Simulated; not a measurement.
Reactions of C2H7ClSSi, SMILES `CS[SiH](C)Cl`.

Calculated with an electronic-structure code (gas phase, PBE0-D4/def2-TZVP geometries, no zero-point term in ΔE). CCSD(T)/CBS is the MP2 limit (def2-TZVPP, def2-QZVPP) plus CCSD(T) − MP2 in def2-TZVPP, frozen cores. This one scheme is used for every species, atoms too. For atomizations the MP2-based limit and the directly extrapolated one differ by several kJ/mol either way, and by 10 to 25 for some Ge, Se and Sn compounds, so smaller differences from it don't rank the levels. DFT in def2-TZVPP. No spin–orbit coupling; open shells (•) take unrestricted orbitals. Spin–orbit coupling would lower the free atoms: a little for C, Cl, S, Si. One conformer a species, not always the lowest.

| reaction | ωB97M-V (kJ/mol) | r2SCAN-D4 (kJ/mol) | PBE-D4 (kJ/mol) | B2PLYP (kJ/mol) | CCSD(T)/CBS(def2) (kJ/mol) |
| --- | --- | --- | --- | --- | --- |
| `CS[SiH](C)Cl` + H–F → `C[SiH](F)Cl` + CH₃SH | -82 | -81 | -66 | -89 | -75 |
| `CS[SiH](C)Cl` + HCl → `CS[SiH](Cl)Cl` + CH₄ | -96 | -98 | -95 | -97 | -94 |
| `CS[SiH](C)Cl` → `CCl` + `CS[SiH]` | 334 | 347 | 321 | 323 | 337 |
| `CS[SiH](C)Cl` + `S[SiH2]Cl` → `C[SiH](Cl)S[SiH2]Cl` + CH₃SH | -4 | -2 | -3 | -1 | -4 |
| `CS[SiH](C)Cl` + `BN` → `BN[SiH](C)Cl` + CH₃SH | 14 | 19 | 26 | 13 | 14 |
| `CS[SiH](C)Cl` → `[CH2]` (triplet) + `C[SiH](S)Cl` | 429 | 405 | 435 | 416 | 427 |
| `CS[SiH](C)Cl` + H–F → `CS[SiH](F)Cl` + CH₄ | -140 | -143 | -130 | -146 | -135 |
| `CS[SiH](C)Cl` → 2 C• + Cl• + 7 H• + S• + Si• | 4302 | 4298 | 4328 | 4218 | 4283 |
| `CS[SiH](C)Cl` → CH₄ + `CS[Si]Cl` | 137 | 147 | 125 | 128 | 142 |
| `CS[SiH](C)Cl` → `CSC` + `[SiH]Cl` | 310 | 335 | 312 | 304 | 317 |

Largest T1 diagnostic: 0.016, for `CS[SiH]`.

Wall times of runs on species here (2 to 12 atoms): PBE-D4/def2-TZVPP single point (19 runs), 0.2 to 10 s each on 2 to 4 threads, plus one NVIDIA H100 GPU for one of the runs; PBE0-D4/def2-TZVP vibrational analysis (17 runs), 1.2 s to 8.4 min each on 2 to 4 threads. They ran on various AMD EPYC, Arm Neoverse and Intel Xeon processors (where recorded). Some hosts and some GPUs were shared, so the times are rough. The program was a development build.
